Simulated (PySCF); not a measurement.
Geometry:
| atom | x (Å) | y (Å) | z (Å) |
| --- | --- | --- | --- |
| Ru1 | 0.070 | 0.268 | -0.449 |
| C2 | 1.283 | 0.905 | 1.357 |
| C3 | 1.177 | -0.528 | 1.361 |
| C4 | -0.197 | -0.858 | 1.508 |
| C5 | -0.947 | 0.347 | 1.571 |
| C6 | -0.021 | 1.442 | 1.486 |
| H7 | 2.207 | 1.476 | 1.283 |
| H8 | 2.005 | -1.231 | 1.301 |
| H9 | -0.611 | -1.865 | 1.533 |
| H10 | -2.025 | 0.425 | 1.696 |
| H11 | -0.277 | 2.499 | 1.524 |
| C12 | 1.373 | 0.257 | -1.757 |
| O13 | 2.200 | 0.248 | -2.555 |
| C14 | -1.025 | 1.308 | -1.511 |
| O15 | -1.717 | 1.964 | -2.152 |
| C16 | -0.773 | -1.427 | -1.410 |
| H17 | -1.781 | -1.599 | -1.005 |
| H18 | -0.146 | -2.306 | -1.196 |
| H19 | -0.858 | -1.330 | -2.502 |

Geometry: PBE0-D3(BJ)/def2-SVP; GIAO shifts from PySCF 2.14.0 with density-fitted response routines, gas phase, scalar relativity only through the core potential, averaged over equivalent atoms.

At B3LYP/pcSseg-1 (def2-TZVP on Ru) (250 basis functions, 50 s wall time on 1 thread of an Intel Xeon 6975P-C, shared host):
```csv
atoms,δ (ppm)
C12/C14,225.6
C2/C3/C4/C5/C6,93.0
C16,-13.1
H7/H8/H9/H10/H11,4.95
H17/H18/H19,0.12
O13/O15,405.5
```

δ = σ(ref) − σ, references computed at the same level: 13C (σ = 179.24 ppm), 1H (σ = 31.38 ppm) vs TMS; 17O (σ = 334.04 ppm) vs H2O.

Question: Estimate the result of repeating the calculation with PBE0/pcSseg-1 (def2-TZVP on Ru).

Answer: 
```csv
atoms,δ at PBE0/pcSseg-1 (def2-TZVP on Ru),change
C12/C14,225.4,-0.2
C2/C3/C4/C5/C6,92.1,-0.9
C16,-14.6,-1.5
H7/H8/H9/H10/H11,5.02,+0.07
H17/H18/H19,0.06,-0.06
O13/O15,404.1,-1.4
```

Scale: 13C (σref 184.41) and 1H (σref 31.27) against TMS; 17O (σref 334.56) vs H2O (reference shieldings calculated alike).

The largest change is at C16 (carbon bonded to Ru, 3 H). Cost: 250 basis functions, 65 s wall time on 1 thread of an Intel Xeon 6975P-C, shared host. The order of the carbon signals is the same at both levels.

Ru is described by an effective core potential, so it has no shielding of its own here; spin–orbit effects on the atoms bonded to it, which can be large, are absent, and the values of these neighbours are rough. The averaged C atoms aren't alike in the static structure (σ from 69 to 95 ppm); the average presumes fast exchange among these sites. Unscaled 17O shifts of doubly bonded oxygen tend to come out too high, by tens of ppm or more. Experimental scales use liquid or dissolved standards, which lie at an offset from isolated H2O (liquid H2O: subtract about 36 ppm).
